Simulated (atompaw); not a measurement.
tin PAW (atompaw): all-electron and pseudo phase curves

atompaw 4.2.0.5 input, output lines left out:

```
Sn 50
GGA-PBE scalarrelativistic loggrid 1500 logderivrange -3 5 201
5 5 4 0 0 0
5 1 2
0 0 0
c
c
c
c
v
c
c
c
v
c
c
1
2.50 2.25 2.30 1.60
y
3.45
n
y
5
n
custom rrkj gramschmidtortho sinc
bessel
2.50
2.50
2.50
2.50
```

The phase is arctan(r·u′/u) with u = r·R(r), unwrapped; energies in Ry, scanned from -3 to 5 Ry. A pole is an energy at which the radial function vanishes at the test radius. The pseudo phase is shifted by a multiple of π to meet the all-electron one at the reference energy, and phase errors are pseudo minus all-electron; the curves can meet again beyond the range given. Levels narrower than the energy grid can be missing from the lists of poles.

```json
{"channel": "s", "radius (bohr)": "2.51", "reference energy (Ry)": "-0.78", "poles, all-electron": "0.86", "poles, pseudo": "0.85", "unbroken range about the reference energy with phases within 0.05 rad": "below 4.8", "phase error 1 Ry above the reference energy (rad)": "-0.001"}
{"channel": "p", "radius (bohr)": "2.51", "reference energy (Ry)": "-0.27", "poles, all-electron": "2.19", "poles, pseudo": "2.18", "unbroken range about the reference energy with phases within 0.05 rad": "the whole range", "phase error 1 Ry above the reference energy (rad)": "-0.002"}
```

Phases in the s channel:

```csv
E (Ry),all-electron,pseudo
-3.00,1.256,1.255
-2.52,1.194,1.193
-2.04,1.083,1.082
-1.56,0.827,0.825
-1.08,0.017,0.016
-0.60,-1.006,-1.006
-0.12,-1.350,-1.350
0.36,-1.489,-1.490
0.84,-1.568,-1.569
1.32,-1.624,-1.625
1.80,-1.672,-1.672
2.28,-1.719,-1.719
2.76,-1.772,-1.772
3.24,-1.842,-1.842
3.72,-1.950,-1.951
4.20,-2.156,-2.159
4.68,-2.650,-2.679
```

The atompaw run behind this took 3.6 s of wall time on one thread (processor not recorded).
